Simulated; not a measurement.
Reaction (ligand exchange at the Si–N bond): `O[SiH](O)N[SiH2]F` + `NC[SiH3]` → `F[SiH2]NC[SiH3]` + `N[SiH](O)O`

Isolated molecules relaxed with PBE0-D4/def2-TZVP; ΔE leaves out vibrations. CCSD(T)/CBS adds triple-zeta CCSD(T) − MP2 to the extrapolated MP2 energy (def2 sets, frozen cores). This one scheme is used for every species. Each species was taken in one conformer, which may not be the lowest.

```
            species  CCSD(T)/def2-TZVPP energy (Eh)
`O[SiH](O)N[SiH2]F`                      -886.64364
         `NC[SiH3]`                      -385.94863
  `F[SiH2]NC[SiH3]`                      -775.44168
       `N[SiH](O)O`                      -497.14592
```

(1) Work out ΔE.

Largest T1 diagnostic among the species: 0.012.

## Answers

(1) ΔE = (-775.44168) + (-497.14592) − (-886.64364) − (-385.94863) = 0.00467 Eh = +0.13 eV. CCSD(T)/CBS gives +0.12 eV.

In def2-TZVPP, CCSD(T) changes the Hartree–Fock value by −0.05 eV (the triples alone add −0.00 eV) and MP2 changes it by −0.06 eV.

Wall times of runs on species here: PBE0-D4/def2-TZVP vibrational analysis (2 runs), 81 s to 1.7 min each. They ran on 2 threads of AMD EPYC 7R13 or Arm Neoverse V2. Shared hosts; development build.
